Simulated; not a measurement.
Starting geometry of a relaxation: Al3O, start arrangement: centred triangle, atoms in the order Al-Al-O-Al.

```xyz
4

Al     0.0000     0.0000     0.0000
Al     2.1986     0.0000     0.0000
O     -1.0993     1.9040     0.0000
Al    -1.0993    -1.9040     0.0000
```
Charge 0, spin multiplicity 2.

Problem. Does this structure survive relaxation with PBE0-D3(BJ)/def2-TZVP, unrestricted, and what comes out?

Solution. After 21 energy evaluations the energy has fallen by 168.3 kcal/mol and the atoms rearrange to a network that is planar, 5 bonds (2 Al with 2 neighbours, 1 Al with 3 neighbours, 1 O with 3 neighbours). Against the start: Newly counted as bonds: Al2–O3 (3.81 → 1.81 Å), O3–Al4 (3.81 → 1.81 Å). The end point (C2v): minimum.

Final geometry:
```xyz
4

Al     0.8193    -1.3638     0.0002
Al     1.2244     1.4412    -0.0001
O     -0.1961     0.3264     0.0000
Al    -1.8476    -0.4038    -0.0001
```

At the end point <S²> = 0.77. The multiplicity was held at 2; other spin states were not compared, and one may lie lower. Bonds are judged by distance (1.2 times the sum of covalent radii, 1.32 for bridging hydrogen, 1.5 where pieces are held stiffly; atoms across a flat four-ring of two O, N, S or halogen bridges, and doubly bridged s-block atoms, are not joined).
